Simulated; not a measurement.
Reactions of ClFH$_{5}$NSi$_{2}$ (`F[SiH](Cl)N[SiH3]`).

Computed with an electronic-structure code on PBE0-D4/def2-TZVP structures; ΔE is electronic, products minus reactants. CCSD(T)/CBS is the MP2 limit (def2-TZVPP, def2-QZVPP) plus CCSD(T) − MP2 in def2-TZVPP, frozen cores. This one scheme is used for every species. DFT in def2-TZVPP. B3LYP here is the variant with VWN-RPA as its local correlation; programs differ in this. Elements past krypton have def2 core potentials. For Br, In outer-core shells are correlated without core-valence functions, which leaves a few kJ/mol of doubt a bond. Scalar relativity is left out up to krypton. One conformer a species, not always the lowest.

| reaction | ωB97X-V (eV) | ωB97M-V (eV) | B3LYP-D4 (eV) |
| --- | --- | --- | --- |
| `F[SiH](Cl)N[SiH3]` + `C#CCCS` → `C#CC[SiH](F)Cl` + `[SiH3]NCS` | 1.14 | 1.15 | 1.09 |
| `F[SiH](Cl)N[SiH3]` + H–F → `F[SiH](F)N[SiH3]` + HCl | -0.53 | -0.52 | -0.53 |
| `F[SiH](Cl)N[SiH3]` + `C[NH][In]([CH3])[F]` → `F[SiH](F)N[SiH3]` + `C[NH][In]([CH3])[Cl]` | -1.07 | -1.09 | -1.09 |
| `F[SiH](Cl)N[SiH3]` + HBr → `F[SiH](Br)N[SiH3]` + HCl | 0.08 | 0.08 | 0.08 |
| `F[SiH](Cl)N[SiH3]` + CH₄ → `C[SiH](F)N[SiH3]` + HCl | 1.10 | 1.10 | 1.11 |
| `F[SiH](Cl)N[SiH3]` + HCl → `F[SiH](Cl)Cl` + `N[SiH3]` | -0.18 | -0.18 | -0.16 |
| `F[SiH](Cl)N[SiH3]` + HCl → `[SiH3]N[SiH](Cl)Cl` + H–F | 0.53 | 0.52 | 0.52 |
| `F[SiH](Cl)N[SiH3]` + `N=CF` → `F/C=N/[SiH](F)Cl` + `N[SiH3]` | 0.18 | 0.19 | 0.17 |
| `F[SiH](Cl)N[SiH3]` + NH₃ → `N[SiH](Cl)N[SiH3]` + H–F | 0.87 | 0.85 | 0.85 |
| `F[SiH](Cl)N[SiH3]` + CH₃SH → `CS[SiH3]` + `N[SiH](F)Cl` | -0.02 | -0.02 | -0.02 |

**Question.** Give the CCSD(T)/CBS values in the same order. (Best estimate.)

**Answer.** The program gave: 1.20, -0.50, -1.12, 0.05, 1.09, -0.15, 0.49, 0.22, 0.82, -0.02 eV.

Largest T1 diagnostic: 0.014, for `C[NH][In]([CH3])[F]`.

Wall-clock times of runs on species here (2 to 13 atoms): PBE0-D4/def2-TZVPP single point (23 runs), 0.15 to 7.5 s each on 2 to 4 threads, plus one NVIDIA H100 GPU for one of the runs; PBE0-D4/def2-TZVP vibrational analysis (16 runs), 1.2 s to 2.9 min each on 2 to 4 threads, plus one NVIDIA H100 GPU for one of the runs. They ran on various AMD EPYC, Arm Neoverse and Intel Xeon processors (where recorded). Some hosts and some GPUs were shared, so the times are rough. The program was a development build.
